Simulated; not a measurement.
Reactions of C₇H₈O (`Cc1ccccc1O`).

Gas-phase electronic energies from the program, PBE0-D4/def2-TZVP geometries. CCSD(T)/CBS is the MP2 limit (def2-TZVPP, def2-QZVPP) plus CCSD(T) − MP2 in def2-TZVPP, frozen cores. This one scheme is used for every species, atoms too. For atomizations the MP2-based limit and the directly extrapolated one differ by several kJ/mol either way, and by 10 to 25 for some Ge, Se and Sn compounds, so smaller differences from it don't rank the levels. DFT in def2-TZVPP. B3LYP here is the variant with VWN-RPA as its local correlation; programs differ in this. No spin–orbit coupling; open shells (•) take unrestricted orbitals. Spin–orbit coupling would lower the free atoms: a little for C, O. Elements past krypton have def2 core potentials. For Se, Sn outer-core shells are correlated without core-valence functions, so the limit isn't a true one: a few kJ/mol of doubt a bond, and 10 to 20 or more in all where bonds break to atoms. Scalar relativity is left out up to krypton. One conformer a species, not always the lowest.

```csv
reaction,PBE0-D4 (kJ/mol),B3LYP-D4 (kJ/mol),B2PLYP (kJ/mol),ωB97X-V (kJ/mol)
`Cc1ccccc1O` + NH₃ → `Cc1ccccc1N` + H₂O,-15,-13,-11,-10
`Cc1ccccc1O` → anisole,57,51,52,52
`Cc1ccccc1O` + H₂ → toluene + H₂O,-71,-71,-78,-71
`Cc1ccccc1O` → `Cc1cccc(O)c1`,2,2,2,2
`Cc1ccccc1O` + H₂O → `Oc1ccccc1O` + CH₄,16,14,16,15
`Cc1ccccc1O` + `[OH][SnH2][SeH]` → `C[O][SnH2][SeH]` + phenol,69,63,66,65
`Cc1ccccc1O` + `B1CN1` → `CN1BC1` + phenol,23,20,20,23
`Cc1ccccc1O` → 7 C• + 8 H• + O•,7516,7415,7347,7401
`Cc1ccccc1O` + H₂ → phenol + CH₄,-56,-59,-63,-57
`Cc1ccccc1O` → `[CH2]` (triplet) + phenol,446,440,436,457
```

Problem. Give the CCSD(T)/CBS values in the same order. (Estimate.)

Solution. The calculation gave: -16, 57, -82, 3, 27, 69, 25, 7383, -56, 447 kJ/mol.

Largest T1 diagnostic: 0.013, for `B1CN1`.

Wall times of runs on species here (2 to 17 atoms): PBE0-D4/def2-TZVPP single point (16 runs), 0.05 to 12 s each on 2 threads, plus one NVIDIA H100 GPU for 7 of the runs; PBE0-D4/def2-TZVP vibrational analysis (15 runs), 0.15 s to 7.6 min each on 2 threads, plus one NVIDIA H100 GPU for 6 of the runs. They ran on various AMD EPYC, Arm Neoverse and Intel Xeon processors (where recorded). Some hosts and some GPUs were shared with other jobs. The program was a development build.
